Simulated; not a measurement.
```yaml
crystal:
  periodic: [false, false, false]
  atoms:
    - {symbol: Sr, position_ang: [0.675009, 0.149241, -1.010724]}
    - {symbol: Sr, position_ang: [-2.889429, 1.421426, -0.690394]}
    - {symbol: Sr, position_ang: [0.759885, -1.196483, 2.221708]}
    - {symbol: S, position_ang: [1.472057, -2.477306, -0.108702]}
    - {symbol: S, position_ang: [2.682597, 0.391925, 1.054834]}
    - {symbol: S, position_ang: [-1.504030, 0.155221, 1.240281]}
    - {symbol: S, position_ang: [-1.196088, 1.555966, -2.706992]}
basis:
  gaussian: {orbitals: def2-TZVPD, initial_orbitals: start.molden}
total_charge: -1
magnetization: {spin_polarized: true, initial_magnetization: 1}
hamiltonian: {xc: {name: wB97M-V}}
scf: {omitted_lower_state_checks: [starts]}
output: {orbitals: {seedname: orbitals}}
```

The file start.molden holds the orbitals of an earlier run on this structure, at another level or in another basis.

```sh
$ dft run in.yaml --threads 4 --pin off --events-out ev --progress --plain --max-ram 4787MiB
```

Does this run fit into the memory that it is given?

No. It has 283 basis functions, and the program plans for 6 GiB where 5 GiB are given.

The wB97M-V/def2-TZVPD single point behind this (7 atoms in its input) lasted 3.4 s of wall time on 4 threads of AMD EPYC 7B13. The host was shared with other jobs. The program was a development build.
